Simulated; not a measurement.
Ho V, 63 electrons, occupied as [Xe] 4f9 (the NIST ground configuration).

All-electron calculation, Dirac Kohn-Sham, exchange-only PBE, spin-unpolarised, spherical densities, point nucleus; open shells are shared between the two j in proportion to 2j + 1. Program: a radial shooting solver on a logarithmic mesh with Libxc functionals.

Energy parts (hartree):
| part | energy |
|---|---|
| total | -12621.4641 |
| kinetic | 13894.8681 |
| electron-nucleus | -31062.1401 |
| Hartree | 4811.9434 |
| exchange | -266.1354 |

Orbitals (lengths in bohr, moments of r in powers of bohr; <r^-3> diverges for s and p1/2):
| orbital | occ. | eigenvalue (hartree) | <r^-3> | small-component weight |
|---|---|---|---|---|
| 1s1/2 | 2 | -2039.245 | - | 6.28e-02 |
| 2s1/2 | 2 | -342.5462 | - | 1.40e-02 |
| 2p1/2 | 2 | -326.0896 | - | 1.40e-02 |
| 2p3/2 | 4 | -294.5977 | 11580 | 1.29e-02 |
| 3s1/2 | 2 | -78.07527 | - | 4.48e-03 |
| 3p1/2 | 2 | -70.88295 | - | 4.42e-03 |
| 3p3/2 | 4 | -64.30705 | 2508 | 4.11e-03 |
| 3d3/2 | 4 | -51.98643 | 425.6 | 3.99e-03 |
| 3d5/2 | 6 | -50.55021 | 373.6 | 3.90e-03 |
| 4s1/2 | 2 | -17.00021 | - | 1.45e-03 |
| 4p1/2 | 2 | -14.14233 | - | 1.36e-03 |
| 4p3/2 | 4 | -12.65536 | 568.1 | 1.25e-03 |
| 4d3/2 | 4 | -7.94848 | 82.81 | 1.08e-03 |
| 4d5/2 | 6 | -7.67663 | 71.55 | 1.04e-03 |
| 5s1/2 | 2 | -3.51637 | - | 3.22e-04 |
| 5p1/2 | 2 | -2.69292 | - | 2.65e-04 |
| 5p3/2 | 4 | -2.47199 | 83.75 | 2.37e-04 |
| 4f5/2 | 3.85714 | -2.01004 | 11.33 | 6.73e-04 |
| 4f7/2 | 5.14286 | -1.96896 | 10.90 | 6.61e-04 |

The highest occupied level is 4f7/2 at -53.578 eV. Summed over all electrons, <r^2> = 30.89 bohr^2, which gives a Langevin (diamagnetic) susceptibility term of -24.5 x 10^-6 cm^3/mol.

The run behind this took 0.17 s on one thread (processor not recorded).
